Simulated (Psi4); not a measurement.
How PBE and SAPT0 compare on the interaction energy at the lowest point of the other level's approach curve of weakly bound pairs.

Values in kJ/mol, from Psi4. Where two bases are given, the first is that of PBE. SAPT0 is a level with its own limits. The orientations were chosen at GFN2-xTB, which favours that level's own wells.

| system | basis | PBE | SAPT0 | PBE − SAPT0 |
|---|---|---|---|---|
| C=O.[SiH3][SiH3] singlet | def2-TZVP / jun-cc-pVDZ | -2.9 | -6.5 | 3.6 |
| CCl.[SiH3][SiH3] singlet | def2-TZVP / jun-cc-pVDZ | -2.8 | -5.0 | 2.2 |
| C1CC1.CCl singlet | def2-TZVP / jun-cc-pVDZ | -3.5 | -6.2 | 2.6 |
| BrBr.[GeH4] singlet | def2-TZVP / jun-cc-pVDZ | -1.5 | -2.5 | 1.0 |
| B1NBNBN1.[H][H] singlet | def2-TZVP / jun-cc-pVDZ | -1.2 | -1.6 | 0.4 |
| O=S=O.[SiH3][SiH3] singlet | def2-TZVP / jun-cc-pVDZ | -1.8 | -4.0 | 2.1 |
| S=C=S.[SiH4] singlet | def2-TZVP / jun-cc-pVDZ | -1.0 | -3.2 | 2.1 |
| ClCl.[GeH4] singlet | def2-TZVP / jun-cc-pVDZ | -0.5 | -0.4 | -0.1 |
| C=C.S=C=S singlet | def2-TZVP / jun-cc-pVDZ | -0.3 | -3.3 | 2.9 |
| Br.ClB(Cl)Cl singlet | def2-TZVP / jun-cc-pVDZ | -3.1 | -3.2 | 0.1 |
| N.[SiH3]Cl singlet | def2-TZVP / jun-cc-pVDZ | -7.9 | -10.3 | 2.4 |
| C.CO singlet | def2-TZVP / jun-cc-pVDZ | -2.6 | -2.6 | 0.0 |

The mean difference from SAPT0 is 1.6 kJ/mol (median 2.1) and the mean absolute one 1.6 kJ/mol (median 2.1); PBE lies above in 10 and below in 2 of 12 cases. It is closest for C.CO singlet (0.0), Br.ClB(Cl)Cl singlet (0.1), ClCl.[GeH4] singlet (-0.1) and furthest off for C=O.[SiH3][SiH3] singlet (3.6), C=C.S=C=S singlet (2.9), C1CC1.CCl singlet (2.6).
